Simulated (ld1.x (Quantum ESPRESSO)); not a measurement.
## Building the PAW potential for thallium (Tl) (PBE, fully relativistic).

thallium (Tl), PAW, made with ld1.x (Quantum ESPRESSO) 7.5 (PBE, fully relativistic). Core [Xe] 4f14 5d10, reference 6s2 6p1. Waves: 6s (bound): rcut 2.20, rcutus 2.45 bohr; 6s channel at 2.5 Ry: rcut 2.20, rcutus 2.45 bohr; 6p (bound): rcut 1.85, rcutus 2.55 bohr; 6p channel at 2.15 Ry: rcut 1.85, rcutus 2.55 bohr. Local part: all-electron potential smoothed inside 2.45 bohr (lloc = -1). Core correction: Bessel-smoothed model core, default radius (core density twice the valence density). Augmentation charge: PSQ, inside the norm-conserving radii.

Open shells are filled in proportion to 2j + 1 (rel_dist='average').

All-electron outer shells of the reference configuration (PBE, scalar-relativistic, ld1.x):

```json
{"shell": "5p", "level (eV)": "-76.10", "outermost node (bohr)": "0.50", "outermost maximum (bohr)": "0.91"}
{"shell": "5d", "level (eV)": "-15.49", "outermost node (bohr)": "0.53", "outermost maximum (bohr)": "1.11"}
{"shell": "6s", "level (eV)": "-9.55", "outermost node (bohr)": "1.04", "outermost maximum (bohr)": "2.08"}
{"shell": "6p", "level (eV)": "-2.37", "outermost node (bohr)": "1.23", "outermost maximum (bohr)": "2.91"}
```

Calculated quality:

| Property | Result |
| --- | --- |
| Configuration tests | test run stopped at test 1 of 7 (negative rho) |
| Density cutoff estimated by the generator | 78 Ry |

The ghost test of this file was not conclusive.

Generation and tests took about 2 s on one core of a shared server CPU.
